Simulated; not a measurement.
Task: The astatine ion At4+ is in [Hg] 6p1. Calculated with a radial shooting solver on a logarithmic mesh with Libxc functionals: scalar-relativistic Kohn-Sham, PBE, spin-polarised, spherical densities, finite nucleus; Fermi nuclear charge, rms radius of each element as measured or else 0.836 A^(1/3) + 0.57 fm. Open shells are filled with parallel spins first. One electron is removed from 6s, 5p, 5d, 6p in turn, with full relaxation. Which removal costs least, and what does each cost?

Result: 6p 47.338 eV; 6s 63.044 eV; 5d 89.824 eV; 5p 168.65 eV. The 6p electron leaves first.

Cost: 5 timed runs behind this took 0.32 to 0.38 s of wall time each (median 0.34 s), on one thread (processor not recorded).
